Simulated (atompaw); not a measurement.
## Building the PAW (atompaw) potential for einsteinium (Es) (LDA (PW92), scalar-relativistic).

einsteinium (Es), PAW, made with atompaw 4.2.0.5 (LDA (PW92), scalar-relativistic). Core [Xe] 4f14 5d10 5f10, reference 6s2 6p6 6d1 7s1.75 7p0.25. Waves: 6s (bound): rc 1.65 bohr; 7s (bound): rc 3.00 bohr; 6p (bound): rc 1.80 bohr; 7p (bound): rc 3.00 bohr; 6d (bound): rc 3.00 bohr; 6d channel at 0.6 Ry: rc 3.00 bohr. Local part: bessel scheme, radius 2.25 bohr. Core correction: smooth core density matched at 1.75 bohr. Augmentation charge: besselshape compensation charge, radius 2.75 bohr; PAW radius 3.00 bohr; waves and projectors: custom rrkj vanderbiltortho.

All-electron outer shells of the reference configuration (LDA (PW92), scalar-relativistic, ld1.x):

| shell | level (eV) | outermost node (bohr) | outermost maximum (bohr) |
| --- | --- | --- | --- |
| 5d | -137.35 | 0.38 | 0.69 |
| 6s | -62.89 | 0.67 | 1.15 |
| 6p | -28.28 | 0.77 | 1.41 |
| 5f | -9.59 | 0.38 | 0.84 |
| 7s | -5.25 | 1.51 | 3.06 |
| 6d | -2.22 | 0.92 | 2.18 |
| 7p | -1.39 | 1.96 | 4.62 |

Results:

```json
{
  "Cutoffs needed": "25 Ry and 45 Ry (the cutoffs (Ry, on a coarse ladder) from which the occupation-weighted sum of valence levels, in a spherical-Bessel basis at the reference potential, stays within 10 and 1 mRy of its value at 400 Ry)",
  "Ghost test": "no extra level below or beside the all-electron valence levels (s, p, d, f tested) (spherical-Bessel basis up to 400 Ry, 20 bohr box)",
  "Lowest eigenvalue of the overlap operator": "0.34 (s channel)",
  "Overlap eigenvalues printed by atompaw (projector basis)": "0.00218, 0.17, 0.417, 14.8, 62.9, 525",
  "Share of each valence orbital outside the PAW sphere": "6s 0 %, 7s 65 %, 6p 2 %, 7p 93 %, 6d 43 %"
}
```

Generation and tests took about 24 s on one core of a shared server CPU.
